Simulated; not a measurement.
The cobalt ion Co2+, configuration [Ar] 3d7.

All-electron calculation, Dirac Kohn-Sham, LDA (Slater exchange, Perdew-Wang correlation), spin-unpolarised, spherical densities, point nucleus; open shells are shared between the two j in proportion to 2j + 1. Program: a radial shooting solver on a logarithmic mesh with Libxc functionals.

Energy parts (Ry):
part                       energy
total                 -2779.68310
kinetic                2820.21576
electron-nucleus      -6635.43376
Hartree                1148.57379
exchange-correlation   -113.03889

Orbitals (lengths in bohr, moments of r in powers of bohr; r(90%) holds 90 % of the orbital's charge):
[
 {"orbital": "1s1/2", "occ.": "2", "eigenvalue (Ry)": "-558.1741", "<r>": "0.05628", "r(90%)": "0.101"},
 {"orbital": "2s1/2", "occ.": "2", "eigenvalue (Ry)": "-67.30053", "<r>": "0.2558", "r(90%)": "0.397"},
 {"orbital": "2p1/2", "occ.": "2", "eigenvalue (Ry)": "-58.65153", "<r>": "0.2231", "r(90%)": "0.366"},
 {"orbital": "2p3/2", "occ.": "4", "eigenvalue (Ry)": "-57.56437", "<r>": "0.2262", "r(90%)": "0.370"},
 {"orbital": "3s1/2", "occ.": "2", "eigenvalue (Ry)": "-8.89409", "<r>": "0.7758", "r(90%)": "1.16"},
 {"orbital": "3p1/2", "occ.": "2", "eigenvalue (Ry)": "-6.31538", "<r>": "0.8107", "r(90%)": "1.25"},
 {"orbital": "3p3/2", "occ.": "4", "eigenvalue (Ry)": "-6.17868", "<r>": "0.8206", "r(90%)": "1.27"},
 {"orbital": "3d3/2", "occ.": "2.8", "eigenvalue (Ry)": "-2.02223", "<r>": "1.017", "r(90%)": "1.76"},
 {"orbital": "3d5/2", "occ.": "4.2", "eigenvalue (Ry)": "-2.00758", "<r>": "1.023", "r(90%)": "1.77"}
]

The highest occupied level is 3d5/2 at -27.314 eV. Summed over all electrons, <r^2> = 16.16 bohr^2, which gives a Langevin (diamagnetic) susceptibility term of -12.8 x 10^-6 cm^3/mol. The density falls to 0.001 e/bohr^3 at r = 3.01 bohr. For comparison, the ionisation energy in NIST's Atomic Spectra Database is 33.5 eV (semi-empirical). In exact Kohn-Sham theory the highest level is minus the ionisation energy, but local and semilocal functionals leave it too shallow, through self-interaction and a potential that decays too fast; potentials with the right tail come closer.

Beside tabulated values, note that spin-unpolarised runs miss the spin-polarisation part of the exchange energy of open shells.

Time and hardware: the run behind this took 0.17 s of wall time on one thread (processor not recorded).
